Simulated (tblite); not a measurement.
Computed with GFN2-xTB (tblite): harmonic, unscaled wavenumbers at the GFN2-xTB geometry, gas phase. Against measured fundamentals such values can be off by several per cent, at times by over 20. Modes of hydrogen on phosphorus can be 10 to 20 % off. One conformer each. Thermal functions are those of the rigid rotor and harmonic oscillator, without mixing of conformers.

Question: Order these by their zero-point energy, highest first (kJ/mol).
A. `F[C@@H]1C=CC=CCC1`
B. `Fc1cccc(C#P)c1`
C. `C=Cc1ncc(Cl)nn1`
D. `C1(=C(C(C=C)=C)F)C=CC=C1`
E. `C#CC/C(C)=C/CF`
F. `O=Cc1ccsc1`
G. `C=CC[P@@H+](C)CCC#N`

Answer: G (467.6), D (399.7), A (367.6), E (353.9), B (223.6), C (220.1), F (193.1).

| SMILES | atoms | mass (u) | symmetry number | modes under 300 cm⁻¹ | ZPE (kJ/mol) | S translation (J/(mol K)) | S rotation | S vibration | S | Cp |
| --- | --- | --- | --- | --- | --- | --- | --- | --- | --- | --- |
| C=CC[P@@H+](C)CCC#N | 22 | 142.08 | 1 | 10 | 467.6 | 170.7 | 125.3 | 165.9 | 461.9 | 187.8 |
| C=CC(=C)C(F)=C1C=CC=C1 | 20 | 148.07 | 1 | 7 | 399.7 | 171.2 | 125.7 | 125.2 | 422.1 | 174.3 |
| F[C@@H]1C=CC=CCC1 | 17 | 112.07 | 1 | 3 | 367.6 | 167.7 | 117.6 | 64.7 | 350.1 | 124.6 |
| C#CC/C(C)=C/CF | 17 | 112.07 | 1 | 7 | 353.9 | 167.7 | 121.2 | 128.3 | 417.2 | 148.2 |
| Fc1cccc(C#P)c1 | 13 | 138.00 | 1 | 4 | 223.6 | 170.3 | 124.5 | 73.6 | 368.4 | 125.7 |
| C=Cc1ncc(Cl)nn1 | 13 | 141.01 | 1 | 5 | 220.1 | 170.6 | 121.9 | 84.4 | 376.9 | 128.3 |
| O=Cc1ccsc1 | 11 | 112.00 | 1 | 3 | 193.1 | 167.7 | 115.9 | 49.7 | 333.3 | 102.7 |

Entropies and Cp are for 298.15 K and 1 bar.

Run times: 6 of the runs behind this (GFN2-xTB harmonic vibrations; inputs of 13 to 22 atoms) took 0.41 to 1.6 s of wall time each (median 0.86 s), on one thread of various Arm Neoverse and Intel Xeon processors. The hosts were shared with other jobs, which can slow a run.
